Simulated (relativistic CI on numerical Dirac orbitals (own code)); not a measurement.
**One change at a time: Fm⁵⁸⁺**

Base calculation: Dirac-Coulomb-Breit CI, separate exchange-only KLI orbitals for each configuration, model QED, unscaled Slater integrals.

CI space (outside the closed core [Ar] 3d10): 4s2.4p6.4d6, 4s2.4p6.4d5.4f, 4s2.4p5.4d7, 4s2.4p5.4d6.4f, 4s.4p6.4d7, 4s.4p6.4d6.4f, 4s2.4p6.4d5.5s, 4s2.4p6.4d4.4f.5s, 4s2.4p6.4d5.5d, 4s2.4p6.4d5.6s, 4s.4p6.4d6.5s, 4p6.4d8, 4p5.4d9, 4p5.4d8.4f, 4s2.4p6.4d4.5s2, 4s2.4p6.4d3.4f.5s2, 4s2.4p5.4d4.4f.5s2, 4s.4p6.4d4.4f.5s2. Double excitations out of closed p, d and f shells are left out; levels of such configurations are missing from the list, as are those of other unlisted configurations, and high levels can miss mixing partners.

Variants: (1) only the first 3 configurations. Shifts of the energy above 4s2.4p6.4d6 3F_4, in cm⁻¹, for the lowest level and the first level of each name with at least 55 % of one term (blank where a level changes its place among those of its configuration and J or its character, or is not in the variant):

| Level | Base | Δ(1) |
| --- | --- | --- |
| 4s2.4p6.4d6 3F_4 | 0 | 0 |
| 4s2.4p6.4d6 3P_0 | 150777 | -8842 |
| 4s2.4p6.4d6 3G_5 | 708046 | +2387 |
| 4s2.4p6.4d6 3H_6 | 708390 | +4070 |
| 4s2.4p6.4d6 3P_1 | 829831 | -3288 |
| 4s2.4p6.4d6 3F_3 | 836965 | -2516 |
| 4s2.4p6.4d6 5D_2 | 1358508 | -2370 |
| 4s2.4p6.4d6 5D_0 | 1373775 | -5621 |
| 4s2.4p6.4d6 3H_5 | 1410125 | +804 |
| 4s2.4p6.4d6 1I_6 | 1427199 | +2355 |
| 4s2.4p6.4d6 1S_0 | 1743780 | -11403 |
| 4s2.4p5.4d7 3P°_0 | 2905015 | -38318 |

At this charge energies of transitions that change n are usually good to better than 1 %, and those within a shell (Δn = 0) to a few per cent.

Ionisation energy from the two ground configurations alone: base 3729.66 eV. The NIST ASD value (theoretical) is 3730 eV.

LS names give the leading component of a level, which can be under half, so a name can repeat, a term be missing and a line seem to break the LS rules.

Cost: of two timed runs behind this, the shorter took 0.67 s of wall time and the longer 11 s, on one thread of Arm Neoverse V2. The hosts were shared, so the times are rough.
